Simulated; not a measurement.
Ionisation ladder of dysprosium, from Dy22+ to Dy43+. Each ion is in the ground configuration listed by NIST, and IE = E(next ion) - E(this ion). All-electron calculation, Dirac Kohn-Sham, PBE, spin-unpolarised, spherical densities, finite nucleus; open shells fill j = l - 1/2 first; Fermi nuclear charge, rms radius 5.2218 fm. Program: a radial shooting solver on a logarithmic mesh with Libxc functionals.

species      configuration  IE, Delta-SCF (eV)  -e(HOMO) (eV)   HOMO  IE, NIST (eV)       kind  error (eV)
Dy22+             [Kr] 4d8              745.80         725.22  4d5/2            743     theory        +2.8
Dy23+             [Kr] 4d7              787.40         766.50  4d5/2            786     theory        +1.4
Dy24+             [Kr] 4d6              829.61         808.40  4d5/2            827     theory        +2.6
Dy25+             [Kr] 4d5              872.43         850.92  4d5/2            872     theory        +0.4
Dy26+             [Kr] 4d4              925.83         903.78  4d3/2            924     theory        +1.8
Dy27+             [Kr] 4d3              970.31         947.97  4d3/2            969     theory        +1.3
Dy28+             [Kr] 4d2              1015.4         992.75  4d3/2           1014     theory        +1.4
Dy29+             [Kr] 4d1              1061.0         1038.1  4d3/2           1059     theory        +2.0
Dy30+                 [Kr]              1234.2         1211.4  4p3/2           1232     theory        +2.2
Dy31+    [Ar] 3d10 4s2 4p5              1280.1         1257.1  4p3/2           1275     theory        +5.1
Dy32+    [Ar] 3d10 4s2 4p4              1326.2         1303.1  4p3/2           1325     theory        +1.2
Dy33+    [Ar] 3d10 4s2 4p3              1372.7         1349.4  4p3/2           1371     theory        +1.7
Dy34+    [Ar] 3d10 4s2 4p2              1474.1         1449.8  4p1/2           1468     theory        +6.1
Dy35+    [Ar] 3d10 4s2 4p1              1522.8         1498.4  4p1/2           1520     theory        +2.8
Dy36+        [Ar] 3d10 4s2              1648.7         1624.3  4s1/2           1638     theory       +10.7
Dy37+        [Ar] 3d10 4s1              1697.9         1673.1  4s1/2         1691.7  semi-emp.        +6.2
Dy38+            [Ar] 3d10              2883.1         2828.7  3d5/2           2882     theory        +1.1
Dy39+             [Ar] 3d9              2992.8         2937.7  3d5/2           2987     theory        +5.8
Dy40+             [Ar] 3d8              3104.0         3048.2  3d5/2           3098     theory        +6.0
Dy41+             [Ar] 3d7              3216.7         3160.1  3d5/2           3217     theory        -0.3
Dy42+             [Ar] 3d6              3330.8         3273.5  3d5/2           3331     theory        -0.2
Dy43+             [Ar] 3d5              3446.3         3388.3  3d5/2           3445     theory        +1.3

Reference values: NIST Atomic Spectra Database (exp. = measured, semi-emp. = semi-empirical, theory = theoretical value adopted there). The ionisation energy per charge of the ion left behind rises most, in proportion, at Dy38+ ([Ar] 3d10), from 44.681 to 73.926 eV. Spin polarisation and multiplet splitting are left out, so open shells lie too high by an amount that depends on their filling.

Beside tabulated values, note that spin-unpolarised runs miss the spin-polarisation part of the exchange energy of open shells.

Time and hardware: 23 timed runs behind this took 0.07 to 0.12 s of wall time each (median 0.09 s), on one thread (processor not recorded).
